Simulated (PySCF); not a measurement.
**Polarisability and C₆ of Po²⁺ (polonium, charge +2)**

[Xe] 4f14 5d10 6s1 6p3, high-spin 5S determinant (an excited configuration). Calculation: PySCF 2.14, in aug-cc-pVQZ-DK3 (10s9p7d4f2g, 118 functions); scalar relativity by spin-free X2C-1e. Coupled (time-dependent) response in atomic units; α is the mean over directions.

```csv
method,mean α (bohr³),C₆ (like pair),S(−4)
UHF,16.02,121.8,51.99
```

S(−4) is the Cauchy moment in α(ω) = α(0) + S(−4) ω² + …

α(iu) at UHF:

```json
{"u (hartree)": "0", "α(iu) (bohr³)": "16.02"}
{"u (hartree)": "0.0500", "α(iu) (bohr³)": "15.89"}
{"u (hartree)": "0.100", "α(iu) (bohr³)": "15.52"}
{"u (hartree)": "0.200", "α(iu) (bohr³)": "14.21"}
{"u (hartree)": "0.300", "α(iu) (bohr³)": "12.52"}
{"u (hartree)": "0.500", "α(iu) (bohr³)": "9.288"}
{"u (hartree)": "0.750", "α(iu) (bohr³)": "6.488"}
{"u (hartree)": "1.00", "α(iu) (bohr³)": "4.795"}
{"u (hartree)": "1.50", "α(iu) (bohr³)": "3.017"}
{"u (hartree)": "2.00", "α(iu) (bohr³)": "2.128"}
{"u (hartree)": "3.00", "α(iu) (bohr³)": "1.246"}
{"u (hartree)": "5.00", "α(iu) (bohr³)": "0.5741"}
```

A single London oscillator, α(iu) = α/(1 + u²/ω²), gives C₆ = (3/4) ω α². Matching the computed C₆ needs ω = 4 × 121.8 / (3 × 16.02²) = 0.633 hartree.

For an ion, C₆ is the dispersion term alone; charge-induced terms of lower order in 1/R come first.

Spin-orbit coupling, which splits the p, d and f shells strongly at this Z, is absent. Spin-orbit coupling is strong in this species (close to jj coupling), so the high-spin LS determinant is a model state, not a physical level.
